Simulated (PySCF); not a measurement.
C5H5Ga (SMILES [Ga+].c1cc[cH-]c1), singlet, at a GFN2-xTB geometry (such geometries of metal compounds can be far from the true shape); MN15/3-21G (PySCF).

The PySCF input:
```python
from pyscf import gto, scf, dft

mol = gto.Mole()
mol.atom = '''
    Ga    0.82046811    0.07834816   -0.84393474
    C    -0.22664510   -1.09131291    1.11797043
    C    -1.23694331   -0.96981387    0.14704436
    C    -1.52780411    0.39740014   -0.00880099
    C    -0.69726776    1.12088583    0.86580735
    C     0.10689274    0.20081057    1.56219039
    H     0.14049946   -2.01641121    1.53457804
    H    -1.77666302   -1.78585216   -0.30787105
    H    -2.32860640    0.80860100   -0.60360638
    H    -0.75256370    2.18150219    1.05606823
    H     0.77342765    0.43554862    2.37753887
'''
mol.basis = '3-21g'
mol.verbose = 4
mol.build()

mf = dft.RKS(mol)
mf.xc = 'mn15'
mf.grids.radi_method = dft.radi.delley
mf.kernel()
mf.analyze()
```

Output, abridged:

```
PySCF version 2.14.0

[INPUT] verbose = 4
[INPUT] num. atoms = 11
[INPUT] num. electrons = 66
[INPUT] charge = 0
[INPUT] spin (= nelec alpha-beta = 2S) = 0
[INPUT] symmetry False subgroup None
[INPUT] Mole.unit = angstrom
[INPUT] Symbol           X                Y                Z      unit          X                Y                Z       unit  Magmom
[...]
nuclear repulsion = 370.954250265107
number of shells = 45
number of NR pGTOs = 144
number of NR cGTOs = 77
basis = 3-21g
ecp = {}

******** <class 'pyscf.dft.rks.RKS'> ********
method = RKS
initial guess = minao
damping factor = 0
level_shift factor = 0
DIIS = <class 'pyscf.scf.diis.CDIIS'>
diis_start_cycle = 1
diis_space = 8
diis_damp = 0
SCF conv_tol = 1e-09
SCF conv_tol_grad = None
SCF max_cycles = 50
direct_scf = True
direct_scf_tol = 1e-13
XC library pyscf.dft.libxc version 7.1.2
    S. Lehtola, C. Steigemann, M. J. T. Oliveira, and M. A. L. Marques,  SoftwareX 7, 1–5 (2018)
XC functionals = mn15
    H. S. Yu, X. He, S. L. Li, and D. G. Truhlar,  Chem. Sci. 7, 5032–5051 (2016)
    H. S. Yu, X. He, S. L. Li, and D. G. Truhlar,  Chem. Sci. 7, 5032–5051 (2016)
radial grids: B. Delley radial grids. Ref. JCP 104, 9848 (1996); DOI:10.1063/1.471749. log2 algorithm
becke partition: Becke, JCP 88, 2547 (1988); DOI:10.1063/1.454033
pruning grids: <function nwchem_prune>
grids dens level: 3
symmetrized grids: False
atomic radii adjust function: <function treutler_atomic_radii_adjust>
small_rho_cutoff = 0
Set gradient conv threshold to 3.16228e-05
Initial guess from minao.
tot grids = 147272
init E= -2106.59650550856
[...]
cycle= 1 E= -2107.16361651496  delta_E= -0.567  |g|= 0.318  |ddm|= 3.49
[...]
cycle= 2 E= -2107.16493590651  delta_E= -0.00132  |g|= 0.315  |ddm|= 0.88
[...]
cycle= 3 E= -2107.19623521318  delta_E= -0.0313  |g|= 0.0372  |ddm|= 0.448
[...]
cycle= 4 E= -2107.19672777107  delta_E= -0.000493  |g|= 0.00522  |ddm|= 0.0681
[...]
cycle= 5 E= -2107.19674117752  delta_E= -1.34e-05  |g|= 0.000832  |ddm|= 0.0148
[...]
cycle= 6 E= -2107.19674149598  delta_E= -3.18e-07  |g|= 5.9e-05  |ddm|= 0.00184
[...]
cycle= 7 E= -2107.19674149808  delta_E= -2.1e-09  |g|= 6.09e-06  |ddm|= 0.000223
[...]
cycle= 8 E= -2107.19674149813  delta_E= -5e-11  |g|= 3.5e-06  |ddm|= 2.69e-05
[...]
Extra cycle  E= -2107.1967414981  delta_E= 2.68e-11  |g|= 4.81e-06  |ddm|= 1.13e-05
converged SCF energy = -2107.1967414981
**** SCF Summaries ****
Total Energy =                       -2107.196741498102710
Nuclear Repulsion Energy =             370.954250265106907
One-electron Energy =                -3671.551371647047290
Two-electron Energy =                 1193.400379883837559
Two-electron Coulomb Energy =         1296.712682875939663
DFT Exchange-Correlation Energy =     -103.312302992102019
HOMO-LUMO gap [eV] =                     7.481125631453141
**** MO energy ****
[...]
 ** Mulliken pop on meta-lowdin orthogonal AOs  **
 ** Mulliken pop  **
 ** Mulliken atomic charges  **
charge of    0Ga =      0.19446
charge of    1C =     -0.15499
charge of    2C =     -0.15499
charge of    3C =     -0.15498
charge of    4C =     -0.15498
charge of    5C =     -0.15496
charge of    6H =      0.11610
charge of    7H =      0.11609
charge of    8H =      0.11608
charge of    9H =      0.11609
charge of   10H =      0.11608
Dipole moment(X, Y, Z, Debye):  0.25408,  0.02412, -0.26127
```
